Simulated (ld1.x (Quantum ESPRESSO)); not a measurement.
## Ti: RRKJ pseudisation with PBE, fully relativistic reference atom.

ld1.x (Quantum ESPRESSO) 7.5 was run on this input:

```
&input
   title='Ti', zed=22., rel=2, dft='PBE', iswitch=3,
   config='[Ar] 3d2.5 4s1.5 4p0 4f-2', rel_dist='average',
   nld=7, rlderiv=3.65, eminld=-2.0, emaxld=5.0, deld=0.02
 /
 &inputp
   pseudotype=2, tm=.false., rho0=0.001, lloc=1,
   nlcc=.false.,
   file_pseudopw='Ti.UPF', file_wfcaegen='ae.wfc', file_wfcncgen='nc.wfc', file_beta='beta', file_chi='chi'
 /
4
4S  1  0   1.50   0.00  2.75  2.75  0.0
3D  3  2   2.50   0.00  2.50  2.50  0.0
4F  4  3  -2.00  -0.10  3.30  3.30  0.0
4P  2  1   0.00   0.00  3.35  3.35  0.0
 &test
   configts(1)='3d2.5 4s1.5 4p0'
 /
```

Command:

```bash
ld1.x < Ti.in > Ti.out
```

The program printed (shortened: banner, matrices, multipoles, cross overlaps and the repeated all-electron block are left out):

```
[... start of the log left out ...]
     s(3S/3S) =  1.000000  <r> =   1.0105  <r2> =    1.1792  r(max) =   0.8685
     s(3P/3P) =  1.000000  <r> =   1.0875  <r2> =    1.3967  r(max) =   0.9016
     s(3P/3P) =  1.000000  <r> =   1.0959  <r2> =    1.4185  r(max) =   0.9016
     s(3D/3D) =  1.000000  <r> =   1.7617  <r2> =    4.3852  r(max) =   0.9965
     s(3D/3D) =  1.000000  <r> =   1.7707  <r2> =    4.4339  r(max) =   0.9965
     s(4S/4S) =  1.000000  <r> =   3.6378  <r2> =   15.3208  r(max) =   2.9935
     s(4P/4P) =  1.000000  <r> =   5.1395  <r2> =   31.2878  r(max) =   3.9907
     s(4P/4P) =  1.000000  <r> =   5.1779  <r2> =   31.7535  r(max) =   4.0409

     ------------------------ End of All-electron run ------------------------

     --------------------- Generating NC pseudopotential ---------------------

      Generating local pot.: lloc=1, j= 0.50, matching radius rcloc =   3.3500

      Generating local pot.: lloc=1, j= 1.50, matching radius rcloc =   3.3500

     Fully relativistic calculation: |psi|^2

     Wfc 4S LC norm =  0.99997980 SC norm =  0.00001885 missing  0.00000135

     Wfc 3D LC norm =  0.99990996 SC norm =  0.00009003 missing  0.00000001

     Wfc 3D LC norm =  0.99991056 SC norm =  0.00008873 missing  0.00000071
     Message from routine compute phi:
     negative determinant

      ld=   0.112711 f2ae  0.284097 faenor  0.276932
           0        1178        1177   100.37945417669140

 %%%%%%%%%%%%%%%%%%%%%%%%%%%%%%%%%%%%%%%%%%%%%%%%%%%%%%%%%%%%%%%%%%%%%%%%%%%%%%
     Error in routine compute_chi (1):
     n is too large
 %%%%%%%%%%%%%%%%%%%%%%%%%%%%%%%%%%%%%%%%%%%%%%%%%%%%%%%%%%%%%%%%%%%%%%%%%%%%%%

     stopping ...
```

The run stopped because the Bessel-function wave could not be built (negative determinant in compute_phi), and the routine for χ then failed on it.

The run took about 0.11 s on one core of a shared server CPU.
